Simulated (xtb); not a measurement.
xtb input (GFN2-xTB):

```bash
xtb mol.xyz --gfn 2 --ohess tight --chrg 0 --uhf 1
```
mol.xyz:
```
17

C     -1.91354738     1.06070999     0.62775070
C     -0.77197280     0.10669112     0.45756555
C     -1.27011985    -1.24658877    -0.17390563
C      0.41504496     0.72438061    -0.29988774
C      1.63843047    -0.17508088    -0.30735252
O      2.75585214     0.55330000    -0.98580203
H     -1.54786527     1.97407186     1.14572174
H     -2.71893765     0.69035851     1.16839711
H     -0.40393915    -0.19329896     1.51145027
H     -2.08035532    -1.59643270     0.35347642
H     -1.56791150    -1.01808867    -1.16622301
H     -0.45423095    -1.99717942    -0.13825055
H      0.09760768     0.98157855    -1.33247289
H      0.70972179     1.67746047     0.16734784
H      1.98389796    -0.47203642     0.73361739
H      1.51885509    -1.12666490    -0.87513968
H      3.49483878    -0.00304946    -0.92755515
```

End of the output:

```
 found            1  significant imaginary frequency
 writing imag mode distorted coords to xtbhess.xyz
 for further optimization.

optimized geometry written to: xtbopt.xyz

           -------------------------------------------------
          | TOTAL ENERGY              -20.284424534035 Eh   |
          | TOTAL ENTHALPY            -20.129184922966 Eh   |
          | TOTAL FREE ENERGY         -20.169880703092 Eh   |
          | GRADIENT NORM               0.000483147543 Eh/α |
          | HOMO-LUMO GAP               9.197014874423 eV   |
           -------------------------------------------------

------------------------------------------------------------------------
------------------------------------------------------------------------
 total:
 SCF:
 ANC optimizer:
 analytical hessian:
```
